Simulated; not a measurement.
Reactions of C$_{3}$H$_{11}$ClO$_{3}$Si$_{2}$ (`CO[SiH](O)C[SiH](Cl)OC`).

Isolated molecules relaxed with PBE0-D4/def2-TZVP; ΔE leaves out vibrations. CBS: MP2 limit from def2 TZ/QZ plus the TZ coupled-cluster correction, frozen cores. This one scheme is used for every species. Functionals use def2-TZVPP. B3LYP here is the variant with VWN-RPA as its local correlation; programs differ in this. One conformer a species, not always the lowest.

```csv
reaction,PBE0-D4 (kJ/mol),ωB97X-V (kJ/mol),B3LYP-D4 (kJ/mol),B2PLYP (kJ/mol),CCSD(T)/CBS(def2) (kJ/mol)
`CO[Si@H](O)C[Si@@H](Cl)OC` + H₂S → `CO[SiH](O)S` + `CO[SiH](C)Cl`,-49,-47,-47,-52,-47
`CO[Si@H](O)C[Si@@H](Cl)OC` + H–F → `CO[SiH](O)F` + `CO[SiH](C)Cl`,-136,-146,-147,-157,-142
`CO[Si@H](O)C[Si@@H](Cl)OC` + `O[SiH3]` → `CO[SiH](Cl)O[SiH3]` + `CO[SiH](C)O`,-104,-111,-115,-119,-113
`CO[Si@H](O)C[Si@@H](Cl)OC` + NH₃ → `CO[SiH](N)Cl` + `CO[SiH](C)O`,-42,-46,-46,-53,-45
`CO[Si@H](O)C[Si@@H](Cl)OC` → `CO[Si]Cl` + `CO[SiH](C)O`,158,162,139,135,154
```

Largest T1 diagnostic: 0.014, for `CO[Si]Cl`.

Wall times of runs on species here: PBE0-D4/def2-TZVP vibrational analysis (8 runs), 1.2 s to 2.7 min each. They ran on 2 to 4 threads of AMD EPYC 7R13 or Arm Neoverse V1 (where recorded). Some shared hosts; development build.
